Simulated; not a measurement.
Born–Oppenheimer molecular dynamics of H7N3Si (11 atoms, charge 0, multiplicity 1). It starts from a relaxed structure.

Computed with RKS PBE0-D4/def2-SVP.

- ensemble: NVT, Langevin thermostat
- time step: 0.5 fs
- steps asked: 128
- set temperature: 200 K
- friction: 0.02 /fs
- seed: 827882

Frames 2.5 fs apart, positions in Å, forces in eV/Å.

Velocities at 5 fs (Å/ps):

```
Si 2.56 -2.70 1.63
H 6.05 0.99 -3.05
N 0.19 -3.90 -2.72
H -4.30 16.75 -14.32
H -3.49 7.49 -7.93
N -1.98 2.30 3.37
H -3.81 11.19 -8.37
H 6.98 6.50 -2.69
N -0.12 2.07 -1.33
H 10.05 31.52 -16.47
H -6.22 2.62 11.89
```

```xyz
11
Properties=species:S:1:pos:R:3:forces:R:3 time_fs=5 energy_less_start_eV=0.093 T=136
Si 0.002 -0.037 -0.058 -0.79 1.28 -0.06
H 0.044 -0.203 1.434 0.02 -0.16 -0.08
N 1.646 0.130 -0.502 0.72 0.10 -0.49
H 2.407 -0.330 -0.013 -0.15 0.01 0.07
H 1.912 0.316 -1.470 -0.14 -0.04 0.28
N -0.763 1.410 -0.706 0.37 -0.89 0.21
H -1.783 1.486 -0.769 0.66 0.20 0.13
H -0.231 2.273 -0.633 -0.46 0.04 -0.06
N -0.998 -1.300 -0.639 -0.05 -0.23 0.17
H -0.938 -2.181 -0.131 -0.24 0.01 -0.55
H -1.252 -1.341 -1.626 0.08 -0.34 0.37
11
Properties=species:S:1:pos:R:3:forces:R:3 time_fs=7.5 energy_less_start_eV=0.180 T=81
Si 0.009 -0.041 -0.054 -0.94 1.54 -0.36
H 0.073 -0.191 1.428 -0.02 -0.24 0.09
N 1.649 0.123 -0.510 -0.18 0.57 -1.02
H 2.406 -0.300 -0.028 0.68 -0.45 0.58
H 1.897 0.325 -1.478 -0.08 -0.05 0.26
N -0.765 1.413 -0.697 0.98 -0.78 0.27
H -1.768 1.515 -0.785 0.09 0.08 0.12
H -0.238 2.282 -0.639 -0.38 -0.08 -0.05
N -0.998 -1.296 -0.645 0.18 2.27 0.11
H -0.918 -2.132 -0.172 -0.07 -2.57 0.90
H -1.265 -1.333 -1.599 -0.26 -0.30 -0.90
11
Properties=species:S:1:pos:R:3:forces:R:3 time_fs=10 energy_less_start_eV=0.128 T=147
Si 0.017 -0.039 -0.051 -0.93 1.45 -0.51
H 0.117 -0.173 1.424 -0.11 -0.30 0.20
N 1.653 0.124 -0.522 0.68 -0.31 0.79
H 2.439 -0.302 -0.014 -0.61 0.31 -0.39
H 1.867 0.338 -1.474 0.32 0.10 -0.66
N -0.764 1.410 -0.685 1.27 -1.02 0.25
H -1.740 1.562 -0.800 -0.87 -0.17 0.04
H -0.272 2.282 -0.649 0.33 0.45 0.04
N -0.996 -1.289 -0.653 0.23 -0.59 1.14
H -0.906 -2.191 -0.177 -0.25 0.25 -0.54
H -1.287 -1.338 -1.613 -0.06 -0.16 -0.35
11
Properties=species:S:1:pos:R:3:forces:R:3 time_fs=12.5 energy_less_start_eV=0.163 T=86
Si 0.022 -0.038 -0.049 -0.67 1.31 -0.40
H 0.152 -0.170 1.429 -0.18 -0.32 0.11
N 1.659 0.127 -0.531 0.35 0.06 -0.21
H 2.445 -0.290 -0.029 -0.31 0.18 -0.31
H 1.847 0.359 -1.504 0.25 -0.14 0.23
N -0.760 1.407 -0.671 0.32 0.09 -0.01
H -1.747 1.595 -0.814 -0.01 -0.60 0.18
H -0.295 2.307 -0.662 0.33 -0.15 0.09
N -0.991 -1.284 -0.656 -0.09 -1.90 0.74
H -0.913 -2.232 -0.201 -0.22 1.39 -0.84
H -1.310 -1.351 -1.624 0.23 0.08 0.41
11
Properties=species:S:1:pos:R:3:forces:R:3 time_fs=15 energy_less_start_eV=0.160 T=96
Si 0.026 -0.036 -0.049 -0.40 1.18 -0.13
H 0.180 -0.196 1.443 -0.24 -0.24 -0.20
N 1.667 0.130 -0.536 -1.05 0.99 -1.90
H 2.430 -0.264 -0.054 1.07 -0.53 0.55
H 1.851 0.386 -1.527 0.08 -0.38 1.12
N -0.759 1.409 -0.660 0.33 0.33 -0.02
H -1.750 1.581 -0.810 0.10 -0.56 0.20
H -0.298 2.319 -0.656 0.17 -0.44 0.10
N -0.985 -1.286 -0.652 -0.14 0.09 0.13
H -0.929 -2.199 -0.257 0.06 -0.76 0.46
H -1.327 -1.360 -1.596 0.02 0.31 -0.31
11
Properties=species:S:1:pos:R:3:forces:R:3 time_fs=17.5 energy_less_start_eV=0.141 T=112
Si 0.027 -0.032 -0.049 -0.06 0.92 0.17
H 0.200 -0.230 1.455 -0.28 -0.10 -0.47
N 1.673 0.135 -0.545 -0.57 0.28 -0.16
H 2.458 -0.261 -0.059 0.21 -0.14 0.11
H 1.859 0.377 -1.508 0.26 -0.03 -0.14
N -0.762 1.410 -0.653 1.45 -0.48 0.27
H -1.731 1.539 -0.814 -1.08 -0.18 -0.02
H -0.287 2.301 -0.641 0.19 0.03 0.05
N -0.977 -1.288 -0.646 -0.13 0.84 -0.01
H -0.947 -2.200 -0.286 0.17 -1.52 0.91
H -1.344 -1.345 -1.573 -0.15 0.38 -0.72
11
Properties=species:S:1:pos:R:3:forces:R:3 time_fs=20 energy_less_start_eV=0.153 T=115
Si 0.029 -0.026 -0.049 0.11 0.41 0.30
H 0.198 -0.283 1.457 -0.24 0.09 -0.60
N 1.677 0.140 -0.557 0.30 -0.66 2.20
H 2.494 -0.264 -0.056 -1.07 0.45 -0.60
H 1.863 0.364 -1.492 0.54 0.36 -1.71
N -0.764 1.408 -0.651 0.11 -1.01 0.15
H -1.760 1.491 -0.829 0.24 -0.05 0.18
H -0.272 2.278 -0.640 0.16 0.57 -0.02
N -0.970 -1.291 -0.643 -0.53 -1.64 -0.03
H -0.961 -2.261 -0.264 0.11 1.23 -0.27
H -1.357 -1.318 -1.591 0.28 0.24 0.39
11
Properties=species:S:1:pos:R:3:forces:R:3 time_fs=22.5 energy_less_start_eV=0.125 T=134
Si 0.030 -0.019 -0.046 0.14 -0.07 -0.03
H 0.177 -0.327 1.433 -0.11 0.19 -0.29
N 1.680 0.144 -0.566 -0.20 0.30 -0.40
H 2.482 -0.239 -0.072 -0.22 0.05 -0.16
H 1.864 0.366 -1.550 0.09 -0.17 0.59
N -0.767 1.402 -0.646 -0.16 -0.05 0.01
H -1.782 1.441 -0.854 1.14 0.15 0.36
H -0.256 2.290 -0.635 -0.59 -0.38 -0.09
N -0.965 -1.296 -0.642 -0.33 -1.44 0.27
H -0.961 -2.268 -0.249 0.07 1.44 -0.51
H -1.352 -1.284 -1.585 0.18 0.00 0.24
11
Properties=species:S:1:pos:R:3:forces:R:3 time_fs=25 energy_less_start_eV=0.178 T=97
Si 0.033 -0.013 -0.044 0.02 -0.46 -0.66
H 0.146 -0.344 1.398 0.07 0.16 0.28
N 1.684 0.146 -0.575 -1.50 1.01 -1.74
H 2.460 -0.212 -0.088 1.11 -0.55 0.60
H 1.864 0.363 -1.580 -0.03 -0.32 1.31
N -0.773 1.396 -0.640 1.57 -0.20 0.40
H -1.746 1.388 -0.852 -0.67 0.37 -0.04
H -0.264 2.282 -0.623 -0.65 -0.27 -0.15
N -0.966 -1.305 -0.643 0.22 2.23 -0.27
H -0.953 -2.204 -0.267 0.00 -1.79 0.66
H -1.337 -1.247 -1.574 -0.14 -0.20 -0.39
11
Properties=species:S:1:pos:R:3:forces:R:3 time_fs=27.5 energy_less_start_eV=0.158 T=120
Si 0.035 -0.008 -0.044 0.11 -0.85 -0.82
H 0.114 -0.351 1.387 0.19 0.16 0.47
N 1.685 0.151 -0.588 -0.84 -0.05 1.54
H 2.479 -0.208 -0.076 -0.01 -0.05 -0.07
H 1.865 0.338 -1.541 0.40 0.22 -1.20
N -0.772 1.386 -0.633 0.83 -1.29 0.32
H -1.738 1.348 -0.847 -0.98 0.36 -0.12
H -0.306 2.257 -0.618 0.16 1.16 -0.13
N -0.966 -1.307 -0.648 0.19 1.41 -0.13
H -0.939 -2.222 -0.254 -0.07 -0.69 0.08
H -1.347 -1.228 -1.584 0.03 -0.38 0.05
11
Properties=species:S:1:pos:R:3:forces:R:3 time_fs=30 energy_less_start_eV=0.184 T=109
Si 0.034 -0.004 -0.046 0.44 -1.31 -0.43
H 0.089 -0.350 1.401 0.26 0.21 0.20
N 1.684 0.155 -0.595 0.01 -0.24 1.48
H 2.496 -0.210 -0.083 -0.63 0.18 -0.33
H 1.888 0.320 -1.557 0.16 0.15 -0.75
N -0.766 1.372 -0.623 -1.08 0.09 -0.38
H -1.768 1.327 -0.852 0.77 0.29 0.29
H -0.344 2.283 -0.634 -0.04 0.34 -0.08
N -0.961 -1.302 -0.654 -0.05 -1.03 0.40
H -0.938 -2.275 -0.237 -0.11 1.76 -0.96
H -1.370 -1.227 -1.593 0.28 -0.42 0.55
11
Properties=species:S:1:pos:R:3:forces:R:3 time_fs=32.5 energy_less_start_eV=0.189 T=132
Si 0.032 -0.004 -0.046 0.75 -1.71 0.00
H 0.077 -0.344 1.428 0.28 0.25 -0.23
N 1.681 0.160 -0.597 -0.48 0.55 -1.36
H 2.468 -0.204 -0.101 0.45 -0.30 0.32
H 1.905 0.321 -1.612 -0.41 -0.24 1.56
N -0.762 1.357 -0.614 -1.28 2.17 -0.80
H -1.765 1.328 -0.846 0.75 0.02 0.32
H -0.393 2.322 -0.662 -0.20 -1.04 0.11
N -0.960 -1.301 -0.662 0.03 -0.03 0.22
H -0.942 -2.248 -0.269 -0.05 0.57 -0.33
H -1.377 -1.239 -1.589 0.16 -0.24 0.19
```

Of the whole run (64 fs, mean temperature of the second half 184 K): A run of 0.064 ps of so small a system gives no equilibrium averages.

The run took 3.9 min on 2 threads of Arm Neoverse V1 (shared host), peak memory 0.19 GiB.
